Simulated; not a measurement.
Results of a calculation; reference values are marked as such.
Species: Cr I. Configuration: [Ar] 3d5 4s1. Level of theory: scalar-relativistic Kohn-Sham, PBEsol, spin-polarised, spherical densities, point nucleus; open shells are filled with parallel spins first (a radial shooting solver on a logarithmic mesh with Libxc functionals).

Normalised radial functions P(r) = r R(r), r in bohr:

r,3s up,3s down
0.006203,0.1428,0.1423
0.009329,0.1971,0.1965
0.01403,0.2605,0.2596
0.0211,0.3209,0.3198
0.03172,0.3497,0.3484
0.04771,0.2975,0.2964
0.07174,0.1076,0.1071
0.1079,-0.2264,-0.2258
0.1635,-0.5620,-0.5600
0.2459,-0.5472,-0.5441
0.3698,0.0500,0.0530
0.5562,0.8824,0.8822
0.8364,1.1596,1.1594
1.258,0.7208,0.7214
1.891,0.2213,0.2221
2.844,0.0289,0.0296
4.277,0.0011,0.0012
6.432,0.0000,0.0000
9.673,0.0000,0.0000

3s up: eigenvalue -74.545 eV, 2 radial nodes at r = 0.0832, 0.361 bohr, <r> = 0.903 bohr, 90 % of the charge inside 1.36 bohr. 3s down: eigenvalue -70.216 eV, 2 radial nodes at r = 0.0831, 0.360 bohr, <r> = 0.904 bohr, 90 % of the charge inside 1.36 bohr.

Time and hardware: the calculation behind this needed 0.19 s of wall time on one thread (processor not recorded).
